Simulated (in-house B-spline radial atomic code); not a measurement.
How numerical settings move a run on the dubnium ion Db³⁺, [Rn] 5f14 6d2. Computed with a B-spline radial code for spherical atoms: Dirac-Hartree-Fock, average of configuration, Fermi nucleus of rms radius 5.95995 fm.

Command:
```bash
python run_scf.py task.json out
```
Settings of the sound reference run:
```
Z                105
electrons        102
configuration    [Rn] 5f14 6d2
hamiltonian      dirac
method           hf
spin_polarised   False
nucleus          fermi
rms_radius       5.959948
mass_number      268
atomic_mass      268.1257
speed_of_light   137.036
knot_spacing     0.22
spline_order     8
gauss_points     12
box_radius       16.22
max_iterations   70
damping          0.5
damped_steps     3
diis_vectors     10
tolerance        1e-08
start            Thomas-Fermi
```

Run time, properties included: 2.9 s on 1 thread of Arm Neoverse N1 (shared host).

It converges in 10 iterations to -39696.532823 hartree, with 6d5/2 at -31.3582 eV. The other runs change the listed settings, some to values that make no sense; their results aren't properties of the atom or ion. Radii are in bohr (the nuclear one in fm), a minus after a letter asks for a j subshell, and «unchanged» means within 1e-8 hartree. The run stops when the residual is below 10 × tolerance × max(1, Z/10), or a noise floor if that is larger, and the energy moves by less than 1e-8 × √|E| hartree; so very loose and very tight tolerances often act alike.

```tsv
changed settings	outcome
electrons = 103, configuration = [Rn] 5f14 6d2 2f1, max_iterations = 60	stopped with error: there is no 2f shell
gauss_points = 6, box_radius = 8.11, max_iterations = 12, diis_vectors = 4	converged in 10 iterations, energy +1.21e-05 hartree from the reference, 6d5/2 level +4.7e-04 eV (the program warns: 6d5/2 reaches the box edge; 6d3/2 reaches the box edge)
tolerance = 1e-13	converged in 10 iterations, energy unchanged
first_knot = 0.00286, max_iterations = 75, damped_steps = 8, diis_vectors = 1	converged in 14 iterations, energy +1.67e+01 hartree from the reference, 6d5/2 level -3.7e-03 eV
diis_vectors = 0	converged in 21 iterations, energy unchanged, 6d5/2 level -2.2e-06 eV
gauss_points = 4, max_iterations = 2, diis_vectors = 0	not converged after 2 iterations, last residual 2.5e-01, last energy +3.31e-01 hartree from the reference
damping = 0.8	converged in 10 iterations, energy unchanged, 6d5/2 level -2.8e-06 eV
spline_order = 5, max_iterations = 50, damping = 0, tolerance = 1e-06, start = bare nucleus	converged in 13 iterations, energy +1.58e-03 hartree from the reference, 6d5/2 level +3.8e-05 eV
diis_vectors = 2	converged in 11 iterations, energy unchanged, 6d5/2 level +1.1e-05 eV
tolerance = 1e-06	converged in 8 iterations, energy +1.04e-07 hartree from the reference, 6d5/2 level +1.0e-03 eV
method = scan,scan	stopped with error: meta-GGAs are not served with the Dirac Hamiltonian
damping = 0.2	converged in 9 iterations, energy unchanged, 6d5/2 level +8.4e-06 eV
```

Q: What happens with diis_vectors = 1?

A: Not converged after 70 iterations, last residual 9.2e-04, last energy +2.43e-05 hartree from the reference.

Q: What happens with diis_vectors = 4?

A: Converged in 10 iterations, energy unchanged, 6d5/2 level +7.8e-07 eV.

Q: What happens with knot_spacing = 1.4, max_iterations = 50, damped_steps = 30?

A: Converged in 24 iterations, energy +1.38e+03 hartree from the reference, 6d5/2 level -1.2e+01 eV (the program warns: 6d5/2 reaches the box edge; 3s1/2 reaches the box edge).

Q: What happens with damping = 0?

A: Converged in 9 iterations, energy unchanged, 6d5/2 level +1.5e-05 eV.
